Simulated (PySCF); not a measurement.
The aim was a calculation of H4CdSi (SMILES [SiH3][CdH]), singlet, geometry from GFN2-xTB (such geometries of metal compounds can be far from the true shape) (core potentials on Cd) with PySCF with CASSCF(8,7)/def2-SVP.

PySCF was given this input:
```python
from pyscf import gto, scf, mcscf
import numpy

mol = gto.M(
    atom='''
Cd   -0.54820747   -0.35828467   -0.06651013
H    -2.25184409   -0.42013174   -0.54952398
Si    1.59371498    0.96621779    0.21303805
H     2.35602867    0.89218881    1.47395324
H     1.25527473    2.41602245    0.09955772
H     2.64248945    0.78253550   -0.81403321
''',
    basis='def2-svp',
    ecp={'Cd': 'def2-svp'},
    verbose=4,
)

mf = scf.RHF(mol)
mf.kernel()
mc = mcscf.CASSCF(mf, 7, 8)
mc.fix_spin_(ss=0.0)
mc.max_cycle_macro = 1
mc.kernel()
occ = numpy.linalg.eigvalsh(mc.fcisolver.make_rdm1(mc.ci, mc.ncas, mc.nelecas))[::-1]
ss = mc.fcisolver.spin_square(mc.ci, mc.ncas, mc.nelecas)[0]
print('natural occupations', occ.round(4), ' <S^2>', round(ss, 4))
```

What the program printed (banner, timings and long lists left out):

```
CAS (4e+4e, 7o), ncore = 15, nvir = 47
max_cycle_macro = 1
max_cycle_micro = 4
conv_tol = 1e-07
conv_tol_grad = None
orbital rotation max_stepsize = 0.02
orbital rotation threshold for CI restart = 0.01
augmented hessian ah_max_cycle = 30
augmented hessian ah_conv_tol = 1e-12
augmented hessian ah_linear dependence = 1e-14
augmented hessian ah_level shift = 1e-08
augmented hessian ah_start_tol = 2.5
augmented hessian ah_start_cycle = 3
augmented hessian ah_grad_trust_region = 3
kf_trust_region = 3
kf_interval = 4
ci_response_space = 4
ci_grad_trust_region = 3
with_dep4 0
natorb = False
canonicalization = True
sorting_mo_energy = False
ao2mo_level = 2
internal_rotation = False
******** <class 'pyscf.fci.addons.SpinPenaltyFCISolver'> ********
max. cycles = 50
conv_tol = 1e-08
davidson only = True
linear dependence = 1e-12
level shift = 0.001
max iter space = 12
nroots = 1
pspace_size = 400
spin = None
CASCI E = -457.963429847170  S^2 = 0.0000000
Set conv_tol_grad to 0.000316228
macro iter   1 ( 21 JK    4 micro), CASSCF E = -457.977765878284  dE = -1.43360311e-02  S^2 = 0.0000000
               |grad[o]|=0.00919  |grad[c]|=0.0275  |ddm|=0.049  |maxRot[o]|=0.273
1-step CASSCF not converged,   1 macro ( 21 JK   4 micro) steps
CASSCF canonicalization
Density matrix diagonal elements [1.99892905 1.99954039 1.97377291 1.97843974 0.0140082  0.00800666
 0.02730306]
CASSCF energy = -457.977765878284
CASCI E = -457.977765878284  E(CI) = -9.98097394389185  S^2 = 0.0000000
natural occupations [1.9997 1.9996 1.9861 1.966  0.0335 0.008  0.0071]  <S^2> 0.0
```

Find the mistake and give the fix.

max_cycle_macro is too small. The run doesn't converge: `1-step CASSCF not converged,   1 macro ( 21 JK   4 micro) steps`. Mend: leave the default.
```diff
 mc.fix_spin_(ss=0.0)
-mc.max_cycle_macro = 1
 mc.kernel()
```
The mended run converges to -458.00316 Eh.
